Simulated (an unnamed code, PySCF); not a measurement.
Energy difference R1 → 4 P1, each structure at its B3LYP-D3(BJ)/def2-TZVP stationary point, reached from a drawn start (curvature not checked).
P1: H2O (SMILES O), charge 0, multiplicity 1.
R1, H8O4 (SMILES O.O.O.O) (charge 0, multiplicity 1):
```csv
atom,x (Å),y (Å),z (Å)
O,1.9212,-0.0570,0.0133
H,1.3479,0.7456,-0.0182
H,2.4897,0.0483,0.7821
O,0.0570,1.9212,-0.0133
H,-0.7456,1.3479,0.0182
H,-0.0483,2.4897,-0.7821
O,-1.9212,0.0570,0.0133
H,-1.3479,-0.7456,-0.0182
H,-2.4897,-0.0483,0.7821
O,-0.0570,-1.9212,-0.0133
H,0.7456,-1.3479,0.0182
H,0.0483,-2.4897,-0.7821
```

P less R. No zero-point or thermal terms. One arrangement of each flexible species, with no search for the lowest. No counterpoise correction.

Frozen-core correlation throughout. CBS: X⁻³ extrapolation of the correlation energy, Hartree–Fock from the larger set.

Programs: the unnamed code with Gaussian orbitals; PySCF for M06-2X and the D3/D4 terms. No computed number here is a measurement.

The comparison value is 27.67 kcal/mol (MP2/CBS(aug-cc-pVTZ, aug-cc-pVQZ) + ΔCCSD(T)/aug-cc-pVDZ). It is a level with limits of its own, not the exact answer.

### Question
Order these levels by how close they come to the comparison value for the reaction energy, closest first: M06-2X/def2-TZVPPD, BHLYP-D3(BJ)/def2-TZVPPD, PBE-D3(BJ)/def2-TZVPPD, HF/aug-cc-pVTZ, HF/aug-cc-pVDZ. Give each level's value less the comparison value.

### Answer
M06-2X/def2-TZVPPD (0.68 kcal/mol), BHLYP-D3(BJ)/def2-TZVPPD (1.39 kcal/mol), PBE-D3(BJ)/def2-TZVPPD (3.59 kcal/mol), HF/aug-cc-pVDZ (-10.08 kcal/mol), HF/aug-cc-pVTZ (-10.83 kcal/mol)
